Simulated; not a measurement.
All-electron atom: Ir3+ in [Xe] 4f14 5d6. Calculated with a radial shooting solver on a logarithmic mesh with Libxc functionals: scalar-relativistic Kohn-Sham, r2SCAN, spin-polarised, spherical densities, finite nucleus; open shells are filled with parallel spins first (spin-orbit coupling, left out, can overturn this in heavy ions); meta-GGA in the generalised Kohn-Sham scheme; Fermi nuclear charge, rms radius 5.4032 fm.

Normalised radial functions P(r) = r R(r), r in bohr:

r	5s down	5p down	5d down
0.001597	0.1052	0.0046	0.0000
0.002147	0.1277	0.0075	0.0001
0.002887	0.1521	0.0123	0.0001
0.003882	0.1763	0.0199	0.0003
0.005261	0.1969	0.0323	0.0006
0.007073	0.2064	0.0512	0.0014
0.009509	0.1959	0.0793	0.0030
0.01278	0.1543	0.1191	0.0064
0.01733	0.0687	0.1721	0.0137
0.0233	-0.0568	0.2296	0.0277
0.03132	-0.2014	0.2751	0.0537
0.04211	-0.3077	0.2752	0.0974
0.05707	-0.2868	0.1833	0.1634
0.07673	-0.0767	-0.0172	0.2375
0.1032	0.2559	-0.2686	0.2848
0.1387	0.4584	-0.4005	0.2429
0.188	0.2322	-0.2118	0.0544
0.2527	-0.3386	0.2509	-0.2260
0.3398	-0.6705	0.5860	-0.4203
0.4568	-0.2489	0.3565	-0.3237
0.6142	0.6390	-0.3583	0.0793
0.8323	1.1957	-0.9974	0.5807
1.119	1.0267	-1.0705	0.8675
1.505	0.5257	-0.7041	0.8389
2.023	0.1601	-0.2971	0.5985
2.741	0.0249	-0.0726	0.3092
3.686	0.0018	-0.0097	0.1100
4.955	0.0000	-0.0006	0.0234
6.662	0.0000	0.0000	0.0025

5s down: eigenvalue -130.13 eV, 4 radial nodes at r = 0.0206, 0.0825, 0.214, 0.499 bohr, <r> = 0.975 bohr, 90 % of the charge inside 1.39 bohr. 5p down: eigenvalue -85.634 eV, 3 radial nodes at r = 0.0751, 0.218, 0.536 bohr, <r> = 1.12 bohr, 90 % of the charge inside 1.62 bohr. 5d down: eigenvalue -34.611 eV, 2 radial nodes at r = 0.200, 0.585 bohr, <r> = 1.54 bohr, 90 % of the charge inside 2.35 bohr.

Timing: the run behind this took 0.34 s on one thread (processor not recorded).
